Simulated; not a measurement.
Values are calculated unless marked as measured or tabulated.
Question: Coherent X-ray form factor from a spherical all-electron density. Code: a radial shooting solver on a logarithmic mesh with Libxc functionals. Model: scalar-relativistic Kohn-Sham, TASK exchange with Perdew-Wang LDA correlation, spin-unpolarised, spherical densities, finite nucleus; meta-GGA in the generalised Kohn-Sham scheme; Fermi nuclear charge, rms radius of each element as measured or else 0.836 A^(1/3) + 0.57 fm.

sin(theta)/lambda (1/angstrom)  f0 (electrons)
0.05                                    90.080
0.1                                     87.497
0.15                                    83.709
0.2                                     79.281
0.25                                    74.712
0.3                                     70.340
0.4                                     62.722
0.5                                     56.527
0.6                                     51.316
0.8                                     42.853
1                                       36.383
1.25                                    30.161
1.5                                     25.190
2                                       18.207

The species is in the configuration that NIST lists as its ground one. Which atom or ion scatters so?

Answer: The plutonium ion Pu3+, [Rn] 5f5. Extrapolating in s^2 from the first two rows gives f0(0) = 90.9, near the electron count 91; among species with that count, the fall with angle is slower the higher Z, and the table is that of Z = 94; from so few rows the species is fixed only to a neighbour or two.

Run time: the calculation behind this took 0.16 s (wall time) on one thread (processor not recorded).
